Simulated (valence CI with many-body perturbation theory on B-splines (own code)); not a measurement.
**Nd³⁸⁺: what the settings do**

Computed by configuration interaction combined with many-body perturbation theory (CI+MBPT): four valence electrons over a frozen Dirac-Fock core [Ar], radial functions for each j: 6 s, 6 p, 5 d, 5 f, 1 g, with the one-electron correlation potential Σ1 (screened to all orders), the two-electron term Σ2, the three-electron term Σ3, Breit, model QED; selected single and double excitations, second order for the rest, scaled by the run's own slope (own B-spline code, finite nucleus).

No measured spectrum was set against this ion. As an estimate, large intervals hold to a few tenths of a per cent, small ones and those within an open d or f shell to about a per cent. Only levels of the ground parity were solved; by the run's estimate the other parity begins above the list, which can be wrong where configurations are misplaced.

The reference run has the lowest level (3d3/2^4) J=0 and an ionisation energy of 2758.70 eV. Its largest variational space holds 8174 state functions.

Levels are named by their leading jj configuration (3d3/2^4 stands for four electrons in 3d with j = 3/2), which in mixed levels can hold well under half, so a name can repeat and another be missing. Letters in brackets count levels of one name in rising energy.

Changed runs:
A. three-electron term on → off
B. shift of the energy in Σ1 (hartree) 0 → 9.8; lowest core n in screening and Σ2 1 → 4
C. scale of Σ2 1 → 0; scale of Σ1 1 → 0; three-electron term on → off
D. logarithmic knot step 0.27 → 1.1 (bad on purpose)

Excitation energies of the reference run in cm⁻¹, and shifts in cm⁻¹:

```csv
Level,Reference,A,C,D
(3d3/2^3 3d5/2) J=1,158994,-972,-5054,-42
(3d3/2^3 3d5/2) J=2,231219,-957,-4529,-49
(3d3/2^3 3d5/2) J=4,235748,+320,-3679,-38
(3d3/2^3 3d5/2) J=3,257787,-391,-3472,-46
(3d3/2^2 3d5/2^2) J=0,375410,+195,-5304,-73
(3d3/2^2 3d5/2^2) J=4 [a],391819,-664,-8533,-78
(3d3/2^2 3d5/2^2) J=2 [a],397398,-1437,-5193,-67
(3d3/2^2 3d5/2^2) J=3 [a],407118,-635,-6125,-76
(3d3/2^2 3d5/2^2) J=5,433356,-347,-8145,-76
(3d3/2^2 3d5/2^2) J=1,451055,-1140,-4216,-76
(3d3/2^2 3d5/2^2) J=6,451932,-32,-9056,-76
(3d3/2^2 3d5/2^2) J=4 [b],480503,+804,-4017,-74
Ionisation energy (eV),2758.70,-0.13,-10.88,-0.08
```

Run B: It gave no result: the setting left no core shell for the response of the core. The program said: "need at least one array to concatenate".

Time and hardware: 4 timed runs behind this (1 unconverged or failed) lasted 7.4 to 14 s of wall time each, on one thread of Intel Xeon 6975P-C (Granite Rapids). The hosts were shared, so the times are rough.
